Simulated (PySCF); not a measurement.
Match each property card to its molecule.

Structures:
1. `C#Cc1cncs1`
2. `[BH3-][NH2+]CCC=C`
3. `FC(F)(F)CC#[N+][BH3-]`
4. `O=CC(F)F`

Card P (geometry PBE0-D3(BJ)/def2-SVP):
- Rotational constants A, B, C: 9.451, 3.897, 3.029 GHz
- Static isotropic polarisability (PBE0/def2-SVPD): 30.4 au
- Lowest triplet excitation (Tamm–Dancoff) (TDA PBE0/def2-SVPD): 3.35 eV
- Largest of the computed one-bond spin–spin couplings (means over like bonds) (B3LYP/pcJ-1): 19F–13C -311.3 (×2), 13C–1H +196.5, 13C–1H +187.8, 13C–13C +61.1, 17O–13C +32.2 Hz
- Strongest line among the 10 lowest singlet transitions (TDDFT PBE0/def2-SVPD): S9 at 9.42 eV (132 nm, f = 0.124)
- HOMO energy (PBE0/def2-SVPD): -8.47 eV

Card Q (geometry PBE0-D3(BJ)/def2-SVP):
- Rotational constants A, B, C: 5.081, 2.287, 1.883 GHz
- Static isotropic polarisability (PBE0/def2-SVPD): 77.4 au
- Lowest triplet excitation (Tamm–Dancoff) (TDA PBE0/def2-SVPD): 4.35 eV
- Core binding energies (ΔSCF SCAN, pcX-2 on the ionised atom, pcseg-1 elsewhere, spin-free X2C): B1s 193.5, C1s 290.6, C1s 291.0, C1s 291.2, C1s 292.2, N1s 407.1 eV
- 13C chemical shifts (computed TMS as zero) by class (GIAO CAM-B3LYP/pcSseg-1): 145.6 (1 C), 134.2 (1 C), 45.8 (1 C), 30.2 (1 C) ppm
- Point group: C1
- Strongest line among the 10 lowest singlet transitions (TDDFT PBE0/def2-SVPD): S6 at 7.38 eV (168 nm, f = 0.174)

Card R (geometry PBE0-D3(BJ)/def2-SVP):
- Rotational constants A, B, C: 4.832, 0.981, 0.964 GHz
- Static isotropic polarisability (PBE0/def2-SVPD): 69.7 au
- Strongest line among the 6 lowest singlet transitions (TDDFT PBE0/def2-SVPD): S4 at 6.60 eV (188 nm, f = 0.618)
- HOMO energy (PBE0/def2-SVPD): -7.97 eV
- Point group: Cs
- Lowest singlet excitation (TDDFT PBE0/def2-SVPD): 5.31 eV (234 nm, f = 0.001)
- Dipole moment (PBE0/def2-SVPD): 6.03 D

Card S (geometry PBE0-D3(BJ)/def2-SVP):
* Rotational constants A, B, C: 5.525, 1.804, 1.360 GHz
* Static isotropic polarisability (CAM-B3LYP/def2-SVPD): 83.0 au
* Strongest line among the 6 lowest singlet transitions (TDDFT CAM-B3LYP/def2-SVPD): S1 at 4.94 eV (251 nm, f = 0.241)
* Lowest singlet excitation (TDDFT CAM-B3LYP/def2-SVPD): 4.94 eV (251 nm, f = 0.241)
* Point group: Cs
* HOMO energy (CAM-B3LYP/def2-SVPD): -8.26 eV

All species are isolated and taken at one optimised geometry, non-relativistic unless stated; the electronic structure was computed with PySCF and density fitting. NMR classes are plain means over equivalent atoms (diastereotopic ones count apart unless rotation or inversion swaps them), as if these changed places fast.

Question: Which card belongs to which structure?

Answer: P = 4, Q = 2, R = 3, S = 1. What ties each card to its structure:
- 1 (card S), C5H3NS, monoisotopic mass 109.0 u, 7 heavy atoms: an asymmetric top with C = 1.360 GHz; polarisability 83.0 au for 56 electrons.
- 2 (card Q), C4H12BN, monoisotopic mass 85.1 u, 6 heavy atoms: 4 C in 4 classes; core lines of B, C and N; point group C1; the least shielded carbon (145.6 ppm) is an alkene CH carbon; an asymmetric top with C = 1.883 GHz; polarisability 77.4 au for 48 electrons.
- 3 (card R), C3H5BF3N, monoisotopic mass 123.0 u, 8 heavy atoms: an asymmetric top with C = 0.964 GHz, the lowest such constant on the cards; polarisability 69.7 au for 62 electrons; dipole 6.03 D.
- 4 (card P), C2H2F2O, monoisotopic mass 80.0 u, 5 heavy atoms: an asymmetric top with C = 3.029 GHz, the highest such constant on the cards; polarisability 30.4 au for 40 electrons.

Cost: 11 timed runs behind this (inputs of 7 to 18 atoms) took 10 s to 4 min of wall time each (median 65 s), on one thread of Arm Neoverse V1 (where recorded). Among them: B3LYP/pcJ-1 indirect spin-spin coupling (7 atoms), 13 s; CAM-B3LYP/pcSseg-1 NMR shielding (18 atoms), 23 s; PBE0-D3(BJ)/def2-SVP geometry optimisation (4 runs, 7 to 18 atoms), 10 s to 2.8 min each; TDDFT CAM-B3LYP/def2-SVPD (10 atoms), 67 s; TDDFT PBE0/def2-SVPD (3 runs, 7 to 18 atoms), 22 s to 4 min each. Each time covers all that its run computed. Some hosts were shared with other jobs, which can slow a run.
